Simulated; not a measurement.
Values are calculated unless marked as measured or tabulated.
All-electron atom: Ge+ in [Ar] 3d10 4s2 4d1 (not the ground configuration).

Level of theory: scalar-relativistic Kohn-Sham, r2SCAN, spin-polarised, spherical densities, finite nucleus; open shells are filled with parallel spins first; meta-GGA in the generalised Kohn-Sham scheme; Fermi nuclear charge, rms radius 4.0742 fm (a radial shooting solver on a logarithmic mesh with Libxc functionals).

Energy parts (eV):
| part | energy |
|---|---|
| total | -57104.747 |
| kinetic | 58141.263 |
| electron-nucleus | -137228.576 |
| Hartree | 24144.326 |
| exchange-correlation | -2161.759 |

Orbitals (lengths in bohr, moments of r in powers of bohr):
orbital	occ.	eigenvalue (eV)	<r^2>
1s down	1	-11005.92	0.002975
1s up	1	-11005.92	0.002975
2s up	1	-1397.506	0.05191
2s down	1	-1397.492	0.05191
2p up	3	-1220.929	0.04134
2p down	3	-1220.919	0.04134
3s up	1	-187.1064	0.4479
3s down	1	-187.0949	0.4480
3p up	3	-132.4488	0.4915
3p down	3	-132.4357	0.4915
3d up	5	-43.5031	0.6816
3d down	5	-43.4705	0.6800
4s down	1	-23.2775	4.403
4s up	1	-23.2704	4.500
4d up	1	-4.5215	26.01

The highest occupied level is 4d up at -4.521 eV. The density falls to 0.001 e/bohr^3 at r = 4.40 bohr. Spin moment in Bohr magnetons: 1. The electron density at the nucleus is 3.207e+04 e/bohr^3 (large components only).

Time and hardware: the calculation behind this took 0.32 s of wall time on one thread (processor not recorded).
